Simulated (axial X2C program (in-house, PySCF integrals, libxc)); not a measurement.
Potential curves of DsF⁺, scalar-relativistic

Computed with an in-house all-electron X2C program for linear molecules (integrals from PySCF). Spin-free means the one-electron spin-free X2C Hamiltonian. Basis: Ds dyall-v2z [12s14p11d8f], F dyall-v2z [5s4p1d] (cores contracted in-house); Gaussian nuclei, density fitting, unrestricted open shells. Masses: Ds 281 u (mass number), F 18.998 u.

State: M_S = 1, Λ = 3 (beyond evenly filled blocks: π+α, π+β, π-α, δ+α, δ+β, δ-α). Energies in cm⁻¹ from the fragments at the same level (Ds+ + F). Fits are polynomials in 1 − R0/R over 0.85 to 1.23 times the lowest point R0.

| R (Å) | BHandHLYP |
| --- | --- |
| 1.6069 | 1051 |
| 1.6808 | -7048 |
| 1.7362 | -10259 |
| 1.7916 | -11709 |
| 1.8470 | -11870 |
| 1.9116 | -10909 |
| 1.9763 | -9131 |
| 2.0594 | -6284 |
| 2.1610 | -3250 |

The state is one determinant whose occupation by symmetry is held fixed; it was picked as the lowest of a PBE0 search that is not exhaustive. De is counted from the lowest determinant-based energies of the atoms at the same level, without counterpoise correction. Other states lie close and PBE0, whose exact exchange favours high spin, may order them wrongly; the determinant shown need not be the ground state. The nearest other spin-free determinant of the search, M_S = 1, Λ = 1, lies 0.12 eV up at the distance of the search. Without a current term, density functionals place determinants with orbital angular momentum somewhat too high. The determinant is spin-polarised beyond a pure state at some levels (its spin-free form has ⟨S²⟩ too high), which makes Re and μ there less reliable. The stretched end of a curve changes character and is left out.

Fit the BHandHLYP curve near its minimum: give the equilibrium distance, the harmonic wavenumber and the well depth.

At BHandHLYP, spin-free: Re = 1.827 Å, ωe ≈ 799 cm⁻¹, De = 1.48 eV to Ds+ + F; Be follows as 0.284 cm⁻¹.

The calculation behind this (2 atoms in its input) needed 6.8 s of wall time on one thread of Arm Neoverse V2. The host was shared, so the time is rough.
